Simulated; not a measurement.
Mulliken charges of CH4ClFOSi2, SMILES `F[Si]1(Cl)CO[SiH2]1` from PBE/def2-TZVPP (PBE0-D4/def2-TZVP geometry).

```tsv
atom	x (Å)	y (Å)	z (Å)	charge (e)
F1	-0.483	-1.805	1.639	-0.256
Si2	0.350	-0.912	0.616	0.522
Cl3	2.171	-1.815	0.402	-0.198
C4	-0.538	-0.516	-1.021	-0.087
O5	-0.487	0.925	-0.939	-0.302
Si6	0.157	1.401	0.532	0.250
H7	-1.578	-0.854	-1.061	0.093
H8	-0.026	-0.852	-1.927	0.092
H9	-0.831	2.106	1.392	-0.058
H10	1.349	2.272	0.369	-0.056
```

By hand: the dipole of these point charges (1 e Å = 4.8032 D).

Σ q r = (-0.067, 0.054, -0.050) e Å, of length 0.100 e Å = 0.48 D.

How does the dipole of the full density compare? (An estimate is asked.)

Computed: (-0.036, 0.081, -0.043) e Å, 0.47 D; the point charges give 1.02 times that, at 24° from its direction.

Point charges leave out the atoms' own dipoles, such as those of lone pairs, and Mulliken's split depends on the basis, so the two needn't agree.

Wall-clock times of runs on this molecule (10 atoms): PBE0-D4/def2-TZVPP single point, 7.5 s; PBE0-D4/def2-TZVP relaxation, 76 s; PBE0-D4/def2-TZVP vibrational analysis, 4.4 min. They ran on 4 threads (processor not recorded). The program was a development build.
